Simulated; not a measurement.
Ta I, 73 electrons, occupied as [Xe] 4f14 5d3 6s2.

Calculated with a radial shooting solver on a logarithmic mesh with Libxc functionals: scalar-relativistic Kohn-Sham, PBE, spin-unpolarised, spherical densities, point nucleus.

Energy parts (eV):
part                       energy
total                  -424621.69
kinetic                 466625.25
electron-nucleus      -1048780.67
Hartree                 166107.63
exchange-correlation     -8573.89

Orbitals (lengths in bohr, moments of r in powers of bohr; <r^-3> diverges for s and p1/2; r(max) is where P^2 peaks):
| orbital | occ. | eigenvalue (eV) | r(max) | <r^-3> | <r^4> |
|---|---|---|---|---|---|
| 1s | 2 | -67372.14 | 0.01167 | - | 6.200e-07 |
| 2s | 2 | -11575.11 | 0.06684 | - | 0.00009378 |
| 2p | 6 | -10142.73 | 0.05476 | 18750 | 0.00007326 |
| 3s | 2 | -2651.668 | 0.1886 | - | 0.003462 |
| 3p | 6 | -2225.706 | 0.1865 | 4159 | 0.003713 |
| 3d | 10 | -1729.023 | 0.1520 | 537.4 | 0.002875 |
| 4s | 2 | -540.6356 | 0.4288 | - | 0.08196 |
| 4p | 6 | -400.9333 | 0.4496 | 959.6 | 0.1093 |
| 4d | 10 | -222.1936 | 0.4614 | 105.6 | 0.1632 |
| 5s | 2 | -73.0027 | 0.9883 | - | 2.745 |
| 5p | 6 | -39.3991 | 1.124 | 132.2 | 5.658 |
| 4f | 14 | -24.7043 | 0.4413 | 17.27 | 0.6897 |
| 6s | 2 | -5.4425 | 2.769 | - | 250.8 |
| 5d | 3 | -3.5909 | 1.581 | 5.414 | 90.08 |

The highest occupied level is 5d at -3.591 eV. For comparison, the ionisation energy in NIST's Atomic Spectra Database is 7.550 eV (measured). In exact Kohn-Sham theory the highest level is minus the ionisation energy, but local and semilocal functionals leave it too shallow, through self-interaction and a potential that decays too fast; potentials with the right tail come closer. The density falls to 0.001 e/bohr^3 at r = 4.89 bohr.

Beside tabulated values, note that spin-unpolarised runs miss the spin-polarisation part of the exchange energy of open shells.

The run behind this took 0.19 s (wall time) on one thread (processor not recorded).
